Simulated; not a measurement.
Reaction (formal exchange of groups at the Si–C bond): `F[SiH2]C=S` + `OB[SiH3]` → `OB[SiH2][SiH2]F` + `C=S`

Computed with an electronic-structure code on PBE0-D4/def2-TZVP structures; ΔE is electronic, products minus reactants. CCSD(T)/CBS adds triple-zeta CCSD(T) − MP2 to the extrapolated MP2 energy (def2 sets, frozen cores). This one scheme is used for every species. Functionals use def2-TZVPP. Each species was taken in one conformer, which may not be the lowest.

```
  level  ΔE (kJ/mol)
ωB97X-V         -4.1
 B2PLYP          2.2
```

Question: What does CCSD(T)/CBS give? (Estimate.)

Answer: The calculation gave: -0.3 kJ/mol. The listed levels differ from it by -3.8, 2.5 kJ/mol.

Largest T1 diagnostic among the species: 0.016.

In def2-TZVPP, CCSD(T) changes the Hartree–Fock value by −10.9 kJ/mol (the triples alone add −1.4 kJ/mol) and MP2 changes it by −3.7 kJ/mol. The D4 term adds −3.1 kJ/mol with B3LYP and −1.9 kJ/mol with PBE0; it sums over pairs of atoms, weighted by their polarisabilities, and B3LYP, whose exchange is more repulsive, gets the larger term.

B3LYP here is the variant with VWN-RPA as its local correlation; programs differ in this.

CCSD(T)/CBS has its own doubt, a few kJ/mol and more with outer-core shells, so smaller differences from it don't rank the levels.

Wall times of runs on species here (4 to 11 atoms): PBE0-D4/def2-TZVPP single point (4 runs), 0.6 to 2.7 s each on 2 to 4 threads; PBE0-D4/def2-TZVP vibrational analysis (3 runs), 12 to 83 s each on 2 threads. They ran on Arm Neoverse V1 or Arm Neoverse V2. The hosts were shared, and the program was a development build.
